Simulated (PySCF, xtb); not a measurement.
Si(H)(F)(Cl)(OMe) (CH₄ClFOSi), SMILES CO[SiH](F)Cl. Other conformers were not sampled.

Harmonic wavenumbers (cm⁻¹) from GFN2-xTB in xtb 6.7.1 at its own minimum, in rising order: 82, 88, 135, 171, 265, 304, 550, 678, 692, 768, 833, 1128, 1135, 1173, 1412, 1473, 1475, 2396, 2973, 2983, 3005.

Question: What does PBE-D3(BJ)/def2-SVP run with PySCF give at its own minimum? (An estimate is asked for; the answer gives what the named calculation found.)

Answer: 44, 86, 132, 211, 286, 344, 563, 749, 804, 817, 913, 1113, 1132, 1172, 1420, 1424, 1426, 2231, 2933, 3013, 3060. Paired by order, the mean absolute difference is 42 cm⁻¹ and the zero-point energies are 33.9 and 34.1 kcal/mol.
